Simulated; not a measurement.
Reactions of `OC(O)(F)N[SiH3]`.

Gas-phase electronic energies from the program, PBE0-D4/def2-TZVP geometries. CCSD(T)/CBS is the MP2 limit (def2-TZVPP, def2-QZVPP) plus CCSD(T) − MP2 in def2-TZVPP, frozen cores. This one scheme is used for every species. Functionals use def2-TZVPP. def2 core potentials past Kr. For Br, Sn outer-core shells are correlated without core-valence functions, which leaves a few kJ/mol of doubt a bond. Scalar relativity is left out up to krypton. Each species was taken in one conformer, which may not be the lowest.

| reaction | PBE0-D4 (eV) | ωB97X-V (eV) | CCSD(T)/CBS(def2) (eV) |
| --- | --- | --- | --- |
| `OC(O)(F)N[SiH3]` + `CC(=N)Cl` → `C/C(Cl)=N\[SiH3]` + `NC(O)(O)F` | 0.07 | 0.11 | 0.11 |
| `OC(O)(F)N[SiH3]` + `O[SiH](O)Br` → `O[SiH](Br)O[SiH3]` + `NC(O)(O)F` | -0.61 | -0.64 | -0.66 |
| `OC(O)(F)N[SiH3]` + `[OH][SnH2][OH]` → `[OH][SnH2][O][SiH3]` + `NC(O)(O)F` | -0.61 | -0.63 | -0.65 |
| `OC(O)(F)N[SiH3]` + `CS[SiH2]O` → `CS[SiH2]O[SiH3]` + `NC(O)(O)F` | -0.62 | -0.63 | -0.65 |
| `OC(O)(F)N[SiH3]` + `OBCl` → `[SiH3]OBCl` + `NC(O)(O)F` | -0.40 | -0.43 | -0.45 |

Largest T1 diagnostic: 0.014, for `[OH][SnH2][OH]`.

Wall times of runs on species here: CCSD(T)/def2-QZVPP single point (2 runs), 11 s to 4.8 min each. They ran on 2 threads (processor not recorded), plus one NVIDIA H100 GPU for one of the runs. Some shared GPUs; development build.
